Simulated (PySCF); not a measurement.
Compound: BrH7Si3.
Atom-mapped SMILES: `[SiH3:1][SiH2:2][SiH2:3][Br:4]` (hydrogens: H5, H6, H7 on Si1; H8, H9 on Si2; H10, H11 on Si3)

Structure used (GFN2-xTB), in Å, numbered top down from 1:
```xyz
11
BrH7Si3 angstrom
Si    -1.9558   -0.1380    0.6562
Si    -0.1317   -0.5267   -0.7116
Si     1.7777    0.6464   -0.1055
Br     3.6036   -0.6290   -0.2891
H     -2.1951    1.3034    0.7748
H     -1.7313   -0.6488    2.0092
H     -3.1797   -0.7484    0.1423
H      0.2252   -1.9525   -0.7723
H     -0.4023   -0.1653   -2.1136
H      1.8456    1.0556    1.2965
H      2.1492    1.8059   -0.9127
```

The closed-shell SCF was solved with PySCF and density fitting under several settings on one GFN2-xTB geometry (grid level 2 and gas phase unless stated).

| settings | basis functions | SCF cycles | E (Eh) | HOMO (eV) | LUMO (eV) | dipole (D) |
| --- | --- | --- | --- | --- | --- | --- |
| PBE0/pcSseg-1 | 148 | 10 | -3445.8953 | -7.93 | -1.13 | 2.24 |
| PBE0/def2-SVPD | 169 | 10 | -3445.6236 | -7.92 | -1.21 | 2.16 |
| PBE0/pcSseg-1, level shift 0.2 Eh | 148 | 11 | -3445.8953 | -7.93 | -1.13 | 2.24 |
| PBE0/6-31G, grid level 1 | 80 | 8 | -3445.6791 | -7.85 | -0.98 | 3.01 |
| BHandHLYP/6-311G**, IEF-PCM water, start guess sap | 164 | 10 | -3446.8418 | -8.90 | 0.00 | 3.28 |
| PBE0/6-311G**, energy threshold 1e-07 Eh, start guess atom | 164 | 7 | -3446.1829 | -7.90 | -1.16 | 2.38 |

**Question.** Estimate the rows for these settings: (1) HSE06/cc-pVDZ, grid level 4, start guess sap; (2) revPBE/pcSseg-0; (3) mPW1PW91/def2-SVPD.

**Answer.** 
```tsv
settings	basis functions	SCF cycles	E (Eh)	HOMO (eV)	LUMO (eV)	dipole (D)
HSE06/cc-pVDZ, grid level 4, start guess sap	116	12	-3446.1932	-7.41	-1.35	2.12
revPBE/pcSseg-0	78	11	-3442.5663	-6.69	-1.84	2.54
mPW1PW91/def2-SVPD	169	10	-3446.5184	-7.95	-1.21	2.19
```

**Question.** Over all rows, what range does the HOMO–LUMO gap span?

**Answer.** From 4.85 eV (revPBE/pcSseg-0) to 8.90 eV (BHandHLYP/6-311G**, IEF-PCM water, start guess sap). The functional of the narrowest has no exact exchange, that of the widest 50 % exact exchange.

**Question.** And the dipole moment?

**Answer.** From 2.12 D (HSE06/cc-pVDZ, grid level 4, start guess sap) to 3.28 D (BHandHLYP/6-311G**, IEF-PCM water, start guess sap); the largest is 1.55 times the smallest, and the median is 2.24 D.

**Question.** Compare two rows with the functional PBE0: PBE0/6-31G, grid level 1 and PBE0/pcSseg-1, level shift 0.2 Eh. Which energy is lower, and by how much?

**Answer.** PBE0/pcSseg-1, level shift 0.2 Eh (148 functions) lies 0.2162 Eh or 136 kcal/mol below PBE0/6-31G, grid level 1 (80 functions).

Cycle counts include a coarse-grid stage where the run had one. All basis functions are spherical, in the Pople sets too. Geometry: GFN2-xTB, one conformer.

Run times: 9 timed runs behind this (inputs of 11 atoms) took 8.4 to 40 s of wall time each (median 17 s), on one thread of Arm Neoverse V1. Among them: revPBE/pcSseg-0 indirect spin-spin coupling, 8.4 s; PBE0/6-31G indirect spin-spin coupling, 9.4 s; PBE0/6-311G** NMR shielding, 14 s; TDDFT PBE0/def2-SVPD, 23 s; BHandHLYP/6-311G** indirect spin-spin coupling, 33 s; HSE06/cc-pVDZ indirect spin-spin coupling, 40 s. The times give a sense of scale, and aren't a controlled comparison. The hosts were shared with other jobs.
